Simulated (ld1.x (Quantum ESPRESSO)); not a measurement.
## Before and after: TM potential for curium

- Element: Cm
- Generator: ld1.x (Quantum ESPRESSO) 7.5
- Type: norm-conserving Troullier–Martins (Kleinman–Bylander form)
- Functional: LDA (PZ)
- Relativity: scalar-relativistic
- Frozen core: [Xe] 4f14 5d10 6s2
- Valence charge: 16
- Reference configuration: 5f7 6p6 6d1 7s2 7p0
- Partial waves: 7s (bound): rc 3.15 bohr; 6p (bound): rc 2.95 bohr; 6d (bound): rc 3.20 bohr; 5f (bound): rc 1.20 bohr
- Local potential: all-electron potential smoothed inside 2.35 bohr (lloc = -1)
- Core correction: Bessel-smoothed model core inside 0.90 bohr

Change: all radii but the core radius scaled by about 0.80 (s 2.50, p 2.36, d 2.54, f 0.96 bohr); local potential all-electron potential smoothed inside 1.88 bohr (lloc = -1).

Cutoffs: the cutoffs (Ry, on a coarse ladder) from which the occupation-weighted sum of valence levels, in a spherical-Bessel basis at the reference potential, stays within 10 and 1 mRy of its value at 400 Ry; they do not see the model core or the augmentation charge, which bear on the density cutoff. Errors are all-electron minus pseudo energies relative to the spin-unpolarised reference configuration.

**Question.** How do hardness, ghosts and transferability respond?

**Answer.** The potential gets harder (160 Ry and 180 Ry → 200 Ry and 230 Ry); both files keep a bound ghost (s); of the 9 tests that both files solve, the error grows in 1 and shrinks in 7 by more than 15 % and 0.3 meV (median size 37.9 → 17.7 meV). A smaller radius makes the pseudo-wave follow the all-electron one further in, where it bends more sharply, so more plane waves are needed.

| quantity | base | changed |
| --- | --- | --- |
| cutoff, loose | 160 Ry | 200 Ry |
| cutoff, tight | 180 Ry | 230 Ry |
| loose cutoff by channel (10 mRy a level) | s 6 Ry, p 10 Ry, d 10 Ry, f 140 Ry | s 10 Ry, p 10 Ry, d 10 Ry, f 160 Ry |
| bound ghosts | s | s |
| error for 5f7 6p6 6d1 7s1 7p0, meV [ΔE 7.39 eV] | -6.0 | -3.4 |
| error for 5f7 6p6 6d1 7s0 7p0, meV [ΔE 20.53 eV] | -27 | -18 |
| error for 5f7 6p6 6d0 7s0 7p0, meV [ΔE 39.53 eV] | -38 | -36 |
| error for 5f6 6p6 6d0 7s0 7p0, meV [ΔE 78.12 eV] | +206 | +102 |
| error for 5f7 6p6 6d0 7s2 7p0, meV [ΔE 5.42 eV] | -0.5 | +10 |
| error for 5f7 6p6 6d1 7s1.5 7p0, meV [ΔE 3.01 eV] | -2.3 | -1.8 |
| error for 5f7 6p5 6d1 7s2 7p0, meV [ΔE 30.79 eV] | -106 | -4.5 |
| error for 5f7 6p6 6d1 7s2 7p0 (spin-polarised), meV [ΔE -6.75 eV] | +154 | +96 |
| error for 5f7 6p6 6d1 7s1 7p0 (spin-polarised), meV [ΔE -0.07 eV] | +110 | +69 |

Changed file: These tests converged, but a pseudo level misses the all-electron one widely, so the file describes the atom poorly there or has found another state: 5f6 6p6 6d0 7s0 7p0: empty 7s by 4.0 eV (a node warning on the way). A true bound ghost makes a file unfit for plane-wave use even where its test errors are small: the radial tests pick states by their node count and pass the ghost by.

Cost: two timed runs behind this took 2.7 s of wall time each, on one thread (processor not recorded).
